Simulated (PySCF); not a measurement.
Choosing a molecule for a target property.

Species are written as SMILES; each is one conformer at its optimised geometry, gas phase, non-relativistic unless stated. Electronic properties by PySCF.

The conformers computed, where there is a choice (atom-mapped SMILES and torsion angles):
- `[NH2:1][C@@H:2]1[CH2:3][CH:4]=[C:5]1[C:6]([F:7])([F:8])[F:9]`: C4–C5–C6–F7 -109°, H–N1–C2–C3 50°, H–N1–C2–C3 -73°
- `[CH3:1]/[CH:2]=[C:3](/[O:4][CH3:5])[C:6](=[O:7])[Cl:8]`: C2–C3–O4–C5 0°, C2–C3–C6–O7 1°
- `[CH2:1]=[CH:2]/[N:3]=[CH:4]/[S:5][CH3:6]`: C1–C2–N3–C4 180°, N3–C4–S5–C6 0°
- `[O:1]=[S:2](=[O:3])([Cl:4])[C:5]([F:6])([F:7])[F:8]`: O1–S2–C5–F6 -66°
- `[H]/[N:4]=[C:3](\[CH:2]=[CH2:1])[CH2:5][C:6]([F:7])([F:8])[F:9]`: C1–C2–C3–N4 25°, C2–C3–C5–C6 64°, C3–C5–C6–F7 53°
- `[CH2:1]=[CH:2][CH2:3]/[N:4]=[CH:5]/[C:6]([F:7])([F:8])[F:9]`: C1–C2–C3–N4 134°, C2–C3–N4–C5 -121°, N4–C5–C6–F7 131°

Question: Wanted: HOMO–LUMO gap below 4.9 eV (B3LYP/def2-SVPD) and static isotropic polarisability above 72 au (B3LYP/def2-SVPD), at GFN2-xTB geometries. Which candidate meets both?
A. `C=CC/N=C/C(F)(F)F`
B. `C/C=C(/OC)C(=O)Cl`
C. `C=C/N=C/SC`
D. `[H]/N=C(\C=C)CC(F)(F)F`
E. `O=S(=O)(Cl)C(F)(F)F`
F. `N[C@@H]1CC=C1C(F)(F)F`
G. `N#Cc1cccc(F)[nH+]1`

Answer: B. Computed values:
```csv
species,HOMO–LUMO gap,static isotropic polarisability
C/C=C(/OC)C(=O)Cl,4.81 eV,86.4 au
C=C/N=C/SC,4.96 eV,89.3 au
N#Cc1cccc(F)[nH+]1,5.09 eV,76.7 au
[H]/N=C(\C=C)CC(F)(F)F,5.65 eV,70.7 au
N[C@@H]1CC=C1C(F)(F)F,5.95 eV,68.6 au
C=CC/N=C/C(F)(F)F,6.19 eV,73.6 au
O=S(=O)(Cl)C(F)(F)F,7.10 eV,57.7 au
```

Question: Wanted: smallest rotational constant below 0.8 GHz (GFN2-xTB) and dipole moment below 4.2 D (B3LYP/def2-SVPD), at GFN2-xTB geometries. Which candidate meets both?
A. `C=CC/N=C/C(F)(F)F`
B. `C=C/N=C/SC`
C. `[H]/N=C(\C=C)CC(F)(F)F`
D. `C/C=C(/OC)C(=O)Cl`
E. `O=S(=O)(Cl)C(F)(F)F`
F. `C#CC1=CN=NS1`
G. `N[C@@H]1CC=C1C(F)(F)F`

Answer: A. Computed values:
```csv
species,smallest rotational constant,dipole moment
C=CC/N=C/C(F)(F)F,0.673 GHz,3.24 D
C/C=C(/OC)C(=O)Cl,0.889 GHz,4.34 D
[H]/N=C(\C=C)CC(F)(F)F,0.973 GHz,2.89 D
N[C@@H]1CC=C1C(F)(F)F,1.046 GHz,4.02 D
O=S(=O)(Cl)C(F)(F)F,1.168 GHz,1.93 D
C=C/N=C/SC,1.226 GHz,0.13 D
C#CC1=CN=NS1,1.399 GHz,3.47 D
```

Question: Wanted: lowest triplet excitation (Tamm–Dancoff) below 3.7 eV (TDA B3LYP/def2-SVPD) and HOMO energy below -7.7 eV (B3LYP/def2-SVPD), at GFN2-xTB geometries. Which candidate meets both?
A. `[H]/N=C(\C=C)CC(F)(F)F`
B. `c1c([nH+]c(F)cc1)C#N`
C. `C=CC/N=C/C(F)(F)F`
D. `C=C/N=C/SC`
E. `O=S(=O)(Cl)C(F)(F)F`
F. `N[C@@H]1CC=C1C(F)(F)F`

Answer: B. Computed values:
| species | lowest triplet excitation (Tamm–Dancoff) | HOMO energy |
| --- | --- | --- |
| C=C/N=C/SC | 3.08 eV | -6.19 eV |
| c1c([nH+]c(F)cc1)C#N | 3.35 eV | -13.31 eV |
| [H]/N=C(\C=C)CC(F)(F)F | 3.46 eV | -7.64 eV |
| C=CC/N=C/C(F)(F)F | 3.97 eV | -7.81 eV |
| N[C@@H]1CC=C1C(F)(F)F | 4.25 eV | -6.95 eV |
| O=S(=O)(Cl)C(F)(F)F | 5.20 eV | -9.69 eV |

Question: Wanted: lowest singlet excitation above 5.4 eV (TDDFT B3LYP/def2-SVPD) and electronic spatial extent ⟨r²⟩ about the centre of nuclear charge below 1200 bohr² (B3LYP/def2-SVPD), at GFN2-xTB geometries. Which candidate meets both?
A. `N[C@@H]1CC=C1C(F)(F)F`
B. `C=C/N=C/SC`
C. `c1nnsc1C#C`
D. `C/C=C(/OC)C(=O)Cl`
E. `O=S(=O)(Cl)C(F)(F)F`

Answer: E. Computed values:
```
              species  lowest singlet excitation  electronic spatial extent ⟨r²⟩ about the centre of nuclear charge
           c1nnsc1C#C                    3.54 eV                                                          788 bohr²
    C/C=C(/OC)C(=O)Cl                    4.38 eV                                                         1258 bohr²
           C=C/N=C/SC                    4.74 eV                                                          940 bohr²
N[C@@H]1CC=C1C(F)(F)F                    4.91 eV                                                         1139 bohr²
  O=S(=O)(Cl)C(F)(F)F                    5.82 eV                                                         1039 bohr²
```

Timing: 8 timed runs behind this (TDDFT B3LYP/def2-SVPD; inputs of 8 to 15 atoms) took 16 to 77 s of wall time each (median 29 s), on one thread of various Arm Neoverse and Intel Xeon processors (where recorded). Some hosts were shared with other jobs.
